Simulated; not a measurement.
A structure relaxed at PBE-D4/def2-SVP, charge 1, singlet:

```xyz
9

Ta    0.819    1.916   -2.056
C    -0.596    1.466   -0.798
C    -0.144   -1.406    1.220
C    -1.453   -0.075    0.983
C     1.474   -0.634   -0.428
C     0.967   -1.368    0.483
C     1.575    0.380   -1.306
C    -1.330    0.892    0.129
C    -1.312   -1.172    1.774
```

(1) Give its formula and point group.

(2) Summarise the bond lengths by kind (pairs closer than 1.2 times the sum of covalent radii, bridged metal pairs left out).

## Answers

(1) the cluster TaC8⁺ (the lowest singlet isomer of a short search). Point group Cs (tolerance 0.1 Å).

(2) 7 × C–C 1.28 to 1.36 Å; 2 × C–Ta 1.87 to 1.95 Å. The metal has 2 neighbours: C 1.95 Å, C 1.87 Å.

In the def2 sets Ta takes a core potential; there is no spin–orbit coupling. The restricted singlet is unstable towards broken spin symmetry in Hartree–Fock (as tested in another run); at PBE-D4/def2-SVP this wasn't settled. The structure comes from a short search, and lower isomers may exist.

Cost: the PBE-D4/def2-SVP relaxation behind this (9 atoms in its input) took 61 s (wall time) on 4 threads of Arm Neoverse V1. The command was `dft run in.yaml --threads 4 --pin off --events-out ev --progress --plain --max-ram 4787MiB`. The host was shared with other jobs. The program was a development build.
